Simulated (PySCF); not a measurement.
Structure from NMR data

An unknown has the formula C$_{7}$H$_{10}$OSi. Its calculated NMR data are:

1H NMR (600 MHz, computed): δ 7.55 (m, 2H), 7.06 (t, 1H), 7.04 (d, 2H), 4.61 (q, 2H), 0.53 (t, 3H).

13C{1H} NMR (computed): δ 164.5 (C), 139.6 (CH, 2C), 126.1 (CH), 122.3 (CH, 2C), -2.9 (CH3).

Calculated, not measured (PySCF 2.14.0 with density-fitted response routines): geometry: PBE0-D3(BJ)/def2-SVP, GIAO HF/pcSseg-1 shieldings. Rapidly exchanging positions averaged, non-relativistic, in vacuum, one conformer.

Scale: 1H (σ = 31.69 ppm) and 13C (σ = 190.85 ppm) vs TMS (reference shieldings calculated alike).

Task: Choose the structure that fits.
A. C#C[C@@H]1C[Si@@H]1/C=C\OC
B. C[SiH2]Oc1ccccc1
C. C#C[SiH2]O/C=C/CC=C
D. C#C[C@@H]1C[Si@H]1/C=C/OC
E. C=C1C=C/C1=C(/C)O[SiH3]
F. [SiH3]OCc1ccccc1

Result: B. 

1. Rings plus π bonds: 4 (1 ring in the answer).
2. 5 carbon signals for 7 carbons: some carbons are equivalent by symmetry or fast rotation.
3. Carbon types of the structure: 1 × C, 5 × CH, 1 × CH3, leaving 2 H on heteroatoms.
4. δC 164.5: aromatic carbon bearing oxygen; the electronegative substituent deshields the carbon that carries it.
5. δC 139.6, 126.1, 122.3: aromatic CH.
6. δC -2.9: methyl carbon bonded to Si; an electropositive neighbour leaves it electron-rich and shielded.
7. δH 7.55, 7.06, 7.04: hydrogen on an aromatic CH.
8. δH 0.53: hydrogen on a methyl carbon bonded to Si; an electropositive neighbour shields it, as in TMS itself.

The others: [SiH3]OCc1ccccc1 has carbons computed at 147.0, 136.3, 135.6, 135.6, 62.9, with a different DEPT pattern; C#C[SiH2]O/C=C/CC=C would give 7 carbon signals, not 5; C#C[C@@H]1C[Si@H]1/C=C/OC would give 7 carbon signals, not 5; C=C1C=C/C1=C(/C)O[SiH3] would give 7 carbon signals, not 5; C#C[C@@H]1C[Si@@H]1/C=C\OC would give 7 carbon signals, not 5.

Shifts are as computed. Against solution values, carbons near 30 ppm lie about -0 ppm off and those near 130 ppm about +7 ppm. Of 1211 compounds with measured shifts, 218 miss one by over three times the rms of a fit or turn the order of signals round; such compounds aren't used in these exercises. Multiplicities follow the n + 1 count of equivalent neighbours, as no J values were calculated; m marks all less simple cases, F and P coupling included.

Run times: 6 timed runs behind this (HF/pcSseg-1 NMR shielding; inputs of 19 atoms) needed 31 to 41 s of wall time each (median 35 s), on one thread of various AMD EPYC, Arm Neoverse and Intel Xeon processors. The hosts were shared with other jobs.
